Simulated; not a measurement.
Relaxation of a periodic cell of 21 atoms, B9CN9O2 (surface hBN monolayer, adsorbate CO2), to a largest force component of 0.03 eV/Å in at most 60 steps.

Method: DFT PBE, scalar-relativistic, plane waves, PAW. Settings: cutoff 420 eV, k mesh 2x2x1, gaussian smearing 0.02 eV, no spin polarisation.

```xyz
21
Lattice="7.5300 0.0000 0.0000 -3.7650 6.5212 0.0000 0.0000 0.0000 11.0000" Properties=species:S:1:pos:R:3
B 0.000 0.000 1.000
N 1.255 0.725 1.000
B -1.255 2.174 1.000
N 0.000 2.898 1.000
B -2.510 4.347 1.000
N -1.255 5.072 1.000
B 2.510 0.000 1.000
N 3.765 0.725 1.000
B 1.255 2.174 1.000
N 2.510 2.898 1.000
B 0.000 4.347 1.000
N 1.255 5.072 1.000
B 5.020 0.000 1.000
N 6.275 0.725 1.000
B 3.765 2.174 1.000
N 5.020 2.898 1.000
B 2.510 4.347 1.000
N 3.765 5.072 1.000
C 0.133 0.114 3.300
O -0.445 -0.903 3.400
O 0.710 1.132 3.400
```

Question: Where does it end, and by what steps?

Answer: It converged. The force dipped under the threshold on the way, but the program's further checks kept it going. Limits of this set-up: slab without dipole correction, no dispersion correction for a molecule that may bind weakly. After 11 steps the energy has fallen by 1.210 eV; C19 moved furthest, 1.36 Å.

| step | energy less start (eV) | largest force component (eV/Å) | accepted |
| --- | --- | --- | --- |
| 0 | 0.0000 | 2.196 | yes |
| 1 | -0.6898 | 1.525 | yes |
| 2 | -0.9544 | 1.091 | yes |
| 3 | -1.0909 | 0.687 | yes |
| 4 | -1.1652 | 0.257 | yes |
| 5 | -1.1964 | 0.030 | yes |
| 6 | -1.2028 | 0.591 | yes |
| 7 | -1.2086 | 0.008 | yes |
| 8 | -1.2086 | 0.008 | yes |
| 9 | -1.2096 | 0.029 | yes |
| 10 | -1.2101 | 0.012 | yes |
| 11 | -1.2102 | 0.006 | yes |

```xyz
21
Lattice="7.5300 0.0000 0.0000 -3.7650 6.5212 0.0000 0.0000 0.0000 11.0000" Properties=species:S:1:pos:R:3
B 0.041 -0.034 0.789
N 1.296 0.691 0.792
B -1.214 2.141 0.791
N 0.041 2.865 0.789
B -2.469 4.314 0.789
N -1.214 5.038 0.790
B 2.551 -0.034 0.791
N 3.806 0.691 0.791
B 1.296 2.141 0.792
N 2.551 2.865 0.789
B 0.041 4.314 0.790
N 1.296 5.038 0.789
B 5.060 -0.034 0.792
N 6.316 0.691 0.796
B 3.805 2.140 0.791
N 5.061 2.865 0.790
B 2.550 4.313 0.790
N 3.806 5.038 0.788
C -0.111 0.317 4.622
O -0.611 -0.742 4.620
O 0.390 1.375 4.627
```

Whether the end is a true minimum wasn't checked by a vibrational analysis.

Time of the run: 88 s on 1 thread of Arm Neoverse V1, on a shared host, peak memory 0.67 GiB.
